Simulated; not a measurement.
Consider the substitution at a C–Br bond: `BC(C)Br` + `C=C=N` → `BC(C)N=C=C` + HBr.

Computed with an electronic-structure code on PBE0-D4/def2-TZVP structures; ΔE is electronic, products minus reactants. CBS: MP2 limit from def2 TZ/QZ plus the TZ coupled-cluster correction, frozen cores. This one scheme is used for every species. DFT in def2-TZVPP. B3LYP here is the variant with VWN-RPA as its local correlation; programs differ in this. For Br outer-core shells are correlated without core-valence functions, which leaves a few kJ/mol of doubt a bond. Scalar relativity is left out up to krypton. Each species was taken in one conformer, which may not be the lowest. Close contacts that the SMILES don't draw, and that count in the energies: Br···B 2.28 Å in `BC(C)Br`.

| level | ΔE (kcal/mol) | difference from CCSD(T)/CBS |
| --- | --- | --- |
| PBE-D4 | 10.8 | 2.1 |
| r2SCAN-D4 | 10.0 | 1.3 |
| PBE0-D4 | 9.4 | 0.7 |
| ωB97X-V | 7.1 | -1.6 |
| B3LYP | 7.9 | -0.8 |
| SCS-MP2/def2-TZVPP | 7.6 | -1.1 |
| CCSD(T)/def2-TZVPP | 8.4 | -0.3 |
| SCS-MP2/def2-QZVPP | 7.6 | -1.1 |
| MP2/CBS(def2) | 9.1 | 0.4 |
| CCSD/CBS(def2) | 7.6 | -1.1 |
| CCSD(T)/CBS | 8.7 | 0 |

Largest T1 diagnostic among the species: 0.015.

From PBE to PBE0 (25 % exact exchange), in def2-TZVPP and without D4, ΔE moves by −1.4 kcal/mol. In def2-TZVPP, CCSD(T) changes the Hartree–Fock value by +5.0 kcal/mol (the triples alone add +1.1 kcal/mol) and MP2 changes it by +5.4 kcal/mol.

CCSD(T)/CBS has its own doubt, a few kJ/mol and more with outer-core shells, so smaller differences from it don't rank the levels.

Wall times of runs on species here (2 to 14 atoms): PBE-D4/def2-TZVPP single point (4 runs), 0.55 to 3 s each; wB97X-V/def2-TZVPP single point (4 runs), 1.1 to 8.5 s each; PBE0-D4/def2-TZVP relaxation (4 runs), 2.5 to 64 s each; CCSD(T)/def2-TZVPP single point (4 runs), 0.89 s to 14 min each. They ran on 2 to 4 threads of various AMD EPYC and Arm Neoverse processors. The hosts were shared with other jobs. The program was a development build.
